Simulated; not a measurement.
All-electron atom: Fm in [Rn] 5f12 7s2. Method: Dirac Kohn-Sham, relativistic LDA (MacDonald-Vosko exchange, VWN5 correlation), spin-unpolarised, spherical densities, finite nucleus; open shells are shared between the two j in proportion to 2j + 1; Fermi nuclear charge, rms radius 5.89 fm; computed with a radial shooting solver on a logarithmic mesh with Libxc functionals.

X-ray form factor f0, the Fourier transform of the density (f0(0) = 100):

sin(theta)/lambda (1/angstrom)  f0 (electrons)
0.05                                    98.489
0.1                                     94.824
0.15                                    90.293
0.2                                     85.486
0.25                                    80.636
0.3                                     75.927
0.4                                     67.427
0.5                                     60.388
0.6                                     54.620
0.8                                     45.756
1                                       39.215
1.25                                    32.967
1.5                                     27.937
2                                       20.353

Timing: the calculation behind this took 0.21 s on one thread of Arm Neoverse V2. The host was shared with other jobs, which can slow a run.
